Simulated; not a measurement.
**Nudged elastic band run: BF$_{2}$H$_{3}$O**

Input:

```yaml
crystal:
  periodic: [false, false, false]
  atoms:
    - { symbol: B, position_ang: [0.052644, 0.05124, 0.088323] }
    - { symbol: H, position_ang: [0.052066, 0.612471, 1.178193] }
    - { symbol: F, position_ang: [1.13808, 0.183886, -0.707898] }
    - { symbol: F, position_ang: [-1.145499, -0.040544, -0.574498] }
    - { symbol: O, position_ang: [0.196007, -1.675753, 0.63717] }
    - { symbol: H, position_ang: [-0.459829, -2.129555, 0.065559] }
    - { symbol: H, position_ang: [-0.199068, -1.689246, 1.532352] }
basis:
  gaussian: { orbitals: def2-SVP }
hamiltonian:
  xc: pbe
neb:
  order_check: false
  images: 7
  f_tol: 0.05
  max_iterations: 60
  optimiser: lbfgs
  climbing: immediate
  final_atoms:
    - { symbol: B, position_ang: [0.1178771, -0.43383346, -0.85571775] }
    - { symbol: H, position_ang: [-0.2693008, -0.41365921, 3.06793654] }
    - { symbol: F, position_ang: [1.20113043, 0.22603287, -1.25257933] }
    - { symbol: F, position_ang: [-1.07841444, -0.01796503, -1.29112644] }
    - { symbol: O, position_ang: [0.25652395, -1.50232508, -0.02979629] }
    - { symbol: H, position_ang: [-0.60100699, -1.90642111, 0.19377893] }
    - { symbol: H, position_ang: [0.00759175, -0.63932998, 2.38670535] }
  initial_path:
    images:
      - { positions_ang: [[0.052644, 0.05124, 0.088323], [0.052066, 0.612471, 1.178193], [1.13808, 0.183886, -0.707898], [-1.145499, -0.040544, -0.574498], [0.196007, -1.675753, 0.63717], [-0.459829, -2.129555, 0.065559], [-0.199068, -1.689246, 1.532352]] }
      - { positions_ang: [[0.03545259, 0.03863408, 0.06611229], [0.03365239, 0.45992829, 1.26851219], [1.13579391, 0.14531346, -0.6950453], [-1.14824752, -0.03771676, -0.59700939], [0.17079345, -1.6611864, 0.61303703], [-0.45335524, -2.15130365, 0.02995249], [-0.13968859, -1.48117002, 1.53364169]] }
      - { positions_ang: [[0.01826119, 0.02602816, 0.04390158], [0.01523879, 0.30738558, 1.35883137], [1.13350783, 0.10674092, -0.6821926], [-1.15099604, -0.03488952, -0.61952077], [0.14557989, -1.64661981, 0.58890406], [-0.44688148, -2.17305229, -0.00565402], [-0.08030918, -1.27309405, 1.53493138]] }
      - { positions_ang: [[0.00106978, 0.01342225, 0.02169087], [-0.00317482, 0.15484287, 1.44915056], [1.13122174, 0.06816838, -0.6693399], [-1.15374455, -0.03206228, -0.64203216], [0.12036634, -1.63205321, 0.56477109], [-0.44040772, -2.19480094, -0.04126053], [-0.02092976, -1.06501807, 1.53622107]] }
      - { positions_ang: [[-0.01612163, 0.00081633, -0.00051984], [-0.02158843, 0.00230016, 1.53946974], [1.12893565, 0.02959584, -0.6564872], [-1.15649307, -0.02923504, -0.66454355], [0.09515279, -1.61748661, 0.54063811], [-0.43393396, -2.21654959, -0.07686704], [0.03844965, -0.85694209, 1.53751076]] }
      - { positions_ang: [[0.01737806, -0.10784612, -0.21431932], [-0.08351652, -0.10168968, 1.92158644], [1.14698435, 0.0787051, -0.80551023], [-1.13697341, -0.02641754, -0.82118927], [0.13549558, -1.58869623, 0.39802951], [-0.47570222, -2.13901747, -0.00920555], [0.03073517, -0.80253906, 1.74980941]] }
      - { positions_ang: [[0.05087774, -0.21650857, -0.42811879], [-0.14544461, -0.20567953, 2.30370314], [1.16503304, 0.12781436, -0.95453326], [-1.11745375, -0.02360004, -0.977835], [0.17583837, -1.55990585, 0.25542091], [-0.51747048, -2.06148535, 0.05845594], [0.0230207, -0.74813603, 1.96210805]] }
      - { positions_ang: [[0.08437742, -0.32517101, -0.64191827], [-0.20737271, -0.30966937, 2.68581984], [1.18308173, 0.17692361, -1.1035563], [-1.0979341, -0.02078253, -1.13448072], [0.21618116, -1.53111546, 0.11281231], [-0.55923873, -1.98395323, 0.12611744], [0.01530622, -0.69373301, 2.1744067]] }
      - { positions_ang: [[0.1178771, -0.43383346, -0.85571775], [-0.2693008, -0.41365921, 3.06793654], [1.20113043, 0.22603287, -1.25257933], [-1.07841444, -0.01796503, -1.29112644], [0.25652395, -1.50232508, -0.02979629], [-0.60100699, -1.90642111, 0.19377893], [0.00759175, -0.63932998, 2.38670535]] }
```

Run as:

```bash
$ dft run input.yaml --threads 1 --pin off --max-ram 2048MiB --backend cpu --events-out ev --progress --plain --runs-dir out
```

Output, in part (warnings, iteration lines, the closing report on the highest movable image, with atoms numbered from 0):

```
NEB end point (image 0): max|allowed force component| = 3.575e-3 eV/Å (the criterion of neb.relax_end_points is 1.000e-2)
NEB end point (image 8): max|allowed force component| = 1.487e-2 eV/Å (the criterion of neb.relax_end_points is 1.000e-2)
NEB iter   1: max|band force component| = 7.369e0 eV/Å  barrier→ = 2.6368 eV  barrier← = 3.4348 eV  CI = image 4  Δτ_max = 0.1162 Å  (222 SCF iters)
NEB iter   2: max|band force component| = 4.487e0 eV/Å  barrier→ = 1.8943 eV  barrier← = 2.6922 eV  CI = image 4  Δτ_max = 0.0610 Å  (208 SCF iters)
NEB iter   3: max|band force component| = 2.978e0 eV/Å  barrier→ = 1.5571 eV  barrier← = 2.3551 eV  CI = image 4  Δτ_max = 0.1851 Å  (188 SCF iters)
NEB iter   4: max|band force component| = 4.292e0 eV/Å  barrier→ = 1.2983 eV  barrier← = 2.0962 eV  CI = image 4  Δτ_max = 0.0782 Å  (202 SCF iters)
NEB iter   5: max|band force component| = 3.242e0 eV/Å  barrier→ = 1.0628 eV  barrier← = 1.8608 eV  CI = image 4  Δτ_max = 0.0272 Å  (191 SCF iters)
NEB iter   6: max|band force component| = 1.601e0 eV/Å  barrier→ = 1.0357 eV  barrier← = 1.8336 eV  CI = image 4  Δτ_max = 0.0678 Å  (184 SCF iters)
NEB iter   7: max|band force component| = 2.575e0 eV/Å  barrier→ = 0.9702 eV  barrier← = 1.7682 eV  CI = image 4  Δτ_max = 0.0457 Å  (188 SCF iters)
NEB iter   8: max|band force component| = 2.052e0 eV/Å  barrier→ = 0.9565 eV  barrier← = 1.7544 eV  CI = image 4  Δτ_max = 0.0131 Å  (186 SCF iters)
NEB iter   9: max|band force component| = 1.362e0 eV/Å  barrier→ = 0.9497 eV  barrier← = 1.7476 eV  CI = image 4  Δτ_max = 0.1015 Å  (183 SCF iters)
NEB iter  10: max|band force component| = 2.071e0 eV/Å  barrier→ = 0.9081 eV  barrier← = 1.7061 eV  CI = image 4  Δτ_max = 0.0406 Å  (185 SCF iters)
NEB iter  11: max|band force component| = 1.658e0 eV/Å  barrier→ = 0.8977 eV  barrier← = 1.6956 eV  CI = image 4  Δτ_max = 0.0126 Å  (188 SCF iters)
NEB iter  12: max|band force component| = 7.607e-1 eV/Å  barrier→ = 0.8956 eV  barrier← = 1.6936 eV  CI = image 4  Δτ_max = 0.0247 Å  (176 SCF iters)
NEB iter  13: max|band force component| = 7.177e-1 eV/Å  barrier→ = 0.8899 eV  barrier← = 1.6878 eV  CI = image 4  Δτ_max = 0.0318 Å  (189 SCF iters)
NEB iter  14: max|band force component| = 1.220e0 eV/Å  barrier→ = 0.8860 eV  barrier← = 1.6840 eV  CI = image 4  Δτ_max = 0.0240 Å  (190 SCF iters)
NEB iter  15: max|band force component| = 1.081e0 eV/Å  barrier→ = 0.8820 eV  barrier← = 1.6800 eV  CI = image 4  Δτ_max = 0.0074 Å  (188 SCF iters)
NEB iter  16: max|band force component| = 5.801e-1 eV/Å  barrier→ = 0.8808 eV  barrier← = 1.6787 eV  CI = image 4  Δτ_max = 0.0257 Å  (149 SCF iters)
NEB iter  17: max|band force component| = 6.017e-1 eV/Å  barrier→ = 0.8766 eV  barrier← = 1.6745 eV  CI = image 4  Δτ_max = 0.0129 Å  (191 SCF iters)
NEB iter  18: max|band force component| = 6.200e-1 eV/Å  barrier→ = 0.8748 eV  barrier← = 1.6728 eV  CI = image 4  Δτ_max = 0.0103 Å  (174 SCF iters)
NEB iter  19: max|band force component| = 3.460e-1 eV/Å  barrier→ = 0.8737 eV  barrier← = 1.6716 eV  CI = image 4  Δτ_max = 0.0115 Å  (158 SCF iters)
NEB iter  20: max|band force component| = 5.513e-1 eV/Å  barrier→ = 0.8715 eV  barrier← = 1.6694 eV  CI = image 4  Δτ_max = 0.0116 Å  (180 SCF iters)
NEB iter  21: max|band force component| = 5.634e-1 eV/Å  barrier→ = 0.8705 eV  barrier← = 1.6685 eV  CI = image 4  Δτ_max = 0.0093 Å  (157 SCF iters)
NEB iter  22: max|band force component| = 3.093e-1 eV/Å  barrier→ = 0.8696 eV  barrier← = 1.6675 eV  CI = image 4  Δτ_max = 0.0095 Å  (157 SCF iters)
NEB iter  23: max|band force component| = 4.630e-1 eV/Å  barrier→ = 0.8678 eV  barrier← = 1.6658 eV  CI = image 4  Δτ_max = 0.0100 Å  (182 SCF iters)
NEB iter  24: max|band force component| = 4.822e-1 eV/Å  barrier→ = 0.8670 eV  barrier← = 1.6650 eV  CI = image 4  Δτ_max = 0.0080 Å  (151 SCF iters)
NEB iter  25: max|band force component| = 2.739e-1 eV/Å  barrier→ = 0.8662 eV  barrier← = 1.6641 eV  CI = image 4  Δτ_max = 0.0091 Å  (149 SCF iters)
NEB iter  26: max|band force component| = 4.238e-1 eV/Å  barrier→ = 0.8645 eV  barrier← = 1.6625 eV  CI = image 4  Δτ_max = 0.0092 Å  (182 SCF iters)
NEB iter  27: max|band force component| = 4.367e-1 eV/Å  barrier→ = 0.8638 eV  barrier← = 1.6618 eV  CI = image 4  Δτ_max = 0.0073 Å  (151 SCF iters)
NEB iter  28: max|band force component| = 2.459e-1 eV/Å  barrier→ = 0.8631 eV  barrier← = 1.6610 eV  CI = image 4  Δτ_max = 0.0075 Å  (149 SCF iters)
NEB iter  29: max|band force component| = 3.630e-1 eV/Å  barrier→ = 0.8617 eV  barrier← = 1.6597 eV  CI = image 4  Δτ_max = 0.0080 Å  (178 SCF iters)
NEB iter  30: max|band force component| = 3.779e-1 eV/Å  barrier→ = 0.8611 eV  barrier← = 1.6590 eV  CI = image 4  Δτ_max = 0.0063 Å  (151 SCF iters)
NEB iter  31: max|band force component| = 2.182e-1 eV/Å  barrier→ = 0.8605 eV  barrier← = 1.6584 eV  CI = image 4  Δτ_max = 0.0073 Å  (146 SCF iters)
NEB iter  32: max|band force component| = 3.382e-1 eV/Å  barrier→ = 0.8592 eV  barrier← = 1.6571 eV  CI = image 4  Δτ_max = 0.0075 Å  (178 SCF iters)
NEB iter  33: max|band force component| = 3.471e-1 eV/Å  barrier→ = 0.8586 eV  barrier← = 1.6566 eV  CI = image 4  Δτ_max = 0.0058 Å  (150 SCF iters)
NEB iter  34: max|band force component| = 1.972e-1 eV/Å  barrier→ = 0.8581 eV  barrier← = 1.6560 eV  CI = image 4  Δτ_max = 0.0060 Å  (146 SCF iters)
NEB iter  35: max|band force component| = 2.954e-1 eV/Å  barrier→ = 0.8570 eV  barrier← = 1.6550 eV  CI = image 4  Δτ_max = 0.0066 Å  (160 SCF iters)
NEB iter  36: max|band force component| = 3.036e-1 eV/Å  barrier→ = 0.8565 eV  barrier← = 1.6545 eV  CI = image 4  Δτ_max = 0.0051 Å  (147 SCF iters)
NEB iter  37: max|band force component| = 1.760e-1 eV/Å  barrier→ = 0.8560 eV  barrier← = 1.6540 eV  CI = image 4  Δτ_max = 0.0059 Å  (146 SCF iters)
NEB iter  38: max|band force component| = 2.828e-1 eV/Å  barrier→ = 0.8550 eV  barrier← = 1.6530 eV  CI = image 4  Δτ_max = 0.0062 Å  (163 SCF iters)
NEB iter  39: max|band force component| = 2.833e-1 eV/Å  barrier→ = 0.8546 eV  barrier← = 1.6526 eV  CI = image 4  Δτ_max = 0.0047 Å  (149 SCF iters)
NEB iter  40: max|band force component| = 1.604e-1 eV/Å  barrier→ = 0.8542 eV  barrier← = 1.6521 eV  CI = image 4  Δτ_max = 0.0049 Å  (146 SCF iters)
NEB iter  41: max|band force component| = 2.524e-1 eV/Å  barrier→ = 0.8534 eV  barrier← = 1.6513 eV  CI = image 4  Δτ_max = 0.0055 Å  (153 SCF iters)
NEB iter  42: max|band force component| = 2.505e-1 eV/Å  barrier→ = 0.8530 eV  barrier← = 1.6509 eV  CI = image 4  Δτ_max = 0.0019 Å  (144 SCF iters)
NEB iter  43: max|band force component| = 2.499e-1 eV/Å  barrier→ = 0.8526 eV  barrier← = 1.6506 eV  CI = image 4  Δτ_max = 0.1352 Å  (132 SCF iters)
NEB iter  44: max|band force component| = 3.010e0 eV/Å  barrier→ = 0.8506 eV  barrier← = 1.6485 eV  CI = image 4  Δτ_max = 0.0456 Å  (186 SCF iters)
NEB iter  45: max|band force component| = 1.194e0 eV/Å  barrier→ = 0.8438 eV  barrier← = 1.6418 eV  CI = image 4  Δτ_max = 0.0155 Å  (192 SCF iters)
NEB iter  46: max|band force component| = 1.806e-1 eV/Å  barrier→ = 0.8430 eV  barrier← = 1.6410 eV  CI = image 4  Δτ_max = 0.0020 Å  (169 SCF iters)
NEB iter  47: max|band force component| = 1.079e-1 eV/Å  barrier→ = 0.8430 eV  barrier← = 1.6409 eV  CI = image 4  Δτ_max = 0.0028 Å  (135 SCF iters)
NEB iter  48: max|band force component| = 1.072e-1 eV/Å  barrier→ = 0.8428 eV  barrier← = 1.6408 eV  CI = image 4  Δτ_max = 0.0073 Å  (145 SCF iters)
NEB iter  49: max|band force component| = 1.753e-1 eV/Å  barrier→ = 0.8426 eV  barrier← = 1.6405 eV  CI = image 4  Δτ_max = 0.0025 Å  (166 SCF iters)
NEB iter  50: max|band force component| = 7.263e-2 eV/Å  barrier→ = 0.8425 eV  barrier← = 1.6405 eV  CI = image 4  Δτ_max = 0.0011 Å  (137 SCF iters)
NEB iter  51: max|band force component| = 6.430e-2 eV/Å  barrier→ = 0.8425 eV  barrier← = 1.6405 eV  CI = image 4  Δτ_max = 0.0098 Å  (126 SCF iters)
NEB iter  52: max|band force component| = 9.316e-2 eV/Å  barrier→ = 0.8423 eV  barrier← = 1.6402 eV  CI = image 4  Δτ_max = 0.0017 Å  (193 SCF iters)
NEB iter  53: max|band force component| = 5.214e-2 eV/Å  barrier→ = 0.8422 eV  barrier← = 1.6402 eV  CI = image 4  Δτ_max = 0.0023 Å  (134 SCF iters)
NEB iter  54: max|band force component| = 5.580e-2 eV/Å  barrier→ = 0.8422 eV  barrier← = 1.6401 eV  CI = image 4  Δτ_max = 0.0008 Å  (145 SCF iters)
NEB iter  55: max|band force component| = 4.714e-2 eV/Å  barrier→ = 0.8421 eV  barrier← = 1.6401 eV  CI = image 4  Δτ_max = 0.0000 Å  (300 SCF iters)
Total energy: -8193.45417756 eV, -301.1038873026 hartree
Atom 0 at     0.046948    -0.243293     0.024217 Å, force    -0.001146     0.005671     0.002898 eV/Å
Atom 1 at    -0.058129     0.131415     1.371280 Å, force     0.005561     0.004647    -0.001970 eV/Å
Atom 2 at     1.166122     0.299660    -0.487047 Å, force     0.001358    -0.007004    -0.007331 eV/Å
Atom 3 at    -1.137440    -0.001887    -0.591535 Å, force    -0.003291     0.008710     0.006098 eV/Å
Atom 4 at     0.219839    -1.751651     0.382619 Å, force    -0.000785    -0.000294     0.008207 eV/Å
Atom 5 at    -0.637416    -2.189918     0.200537 Å, force     0.010195    -0.015032    -0.012863 eV/Å
Atom 6 at     0.034477    -0.931827     1.319130 Å, force    -0.011892     0.003303     0.004962 eV/Å
Dipole moment:    -0.288118    -0.392217     0.334521 e Å
```

The run converged. Neighbouring images differ by up to 1.3 eV, so the band resolves the path poorly. Another band between the same ends (7 images) ends at a top of the same energy, where a vibrational analysis finds 1 clearly imaginary mode. The orbitals stay closed-shell, which can raise the energy where a bond breaks towards radicals; this wasn't checked here.

Final band (atoms are numbered from 1 in the order of the input):

```csv
image,path coordinate (Å),energy (kJ/mol),B1–H2 (Å),O5–H7 (Å),H2–H7 (Å)
0,0.00,0.0,1.23,0.98,2.34
1,0.33,1.6,1.23,0.98,2.13
2,0.65,13.2,1.24,0.98,1.76
3,0.96,45.1,1.29,1.04,1.39
4,1.28,81.3,1.40,1.26,1.07
5,2.03,-47.0,2.05,2.01,0.78
6,2.79,-74.0,2.79,2.50,0.77
7,3.55,-76.2,3.39,2.49,0.77
8,4.32,-77.0,3.94,2.58,0.77
```

Time of the run: 8.6 min on 1 thread of Arm Neoverse V1, on a shared host, peak memory 0.12 GiB.
